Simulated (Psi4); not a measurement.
C$_{2}$H$_{6}$Be (SMILES [CH3][Be][CH3]), singlet, at a GFN2-xTB geometry (such geometries of metal compounds can be far from the true shape).

Here is a job for Psi4.
```
memory 2 GB

molecule {
0 1
  Be    0.00743945    0.00179797   -0.02008394
  C     1.34325800    0.16961268   -1.09841030
  H     2.06285984   -0.64799185   -1.04315004
  H     1.93940669    1.06889496   -0.94047812
  H     1.05888718    0.21201450   -2.15043463
  C    -1.33744142   -0.18725458    1.04331116
  H    -1.90774025   -1.10115211    0.87291218
  H    -2.07641473    0.61189152    0.97592364
  H    -1.07164775   -0.22468519    2.10024171
}

set basis 6-31g

energy('cam-b3lyp')
print_variables()
```

Task: Estimate the dipole moment that CAM-B3LYP/6-31G in Psi4 returns for this input.

Result: 0.01 D, so practically zero. The geometry is nearly centrosymmetric, and the small remainder comes from its slight distortion.

Task: What nuclear repulsion energy does Psi4 print for this geometry? (It depends on the nuclei alone, not on the functional or basis.)

Result: 50.6621 Eh
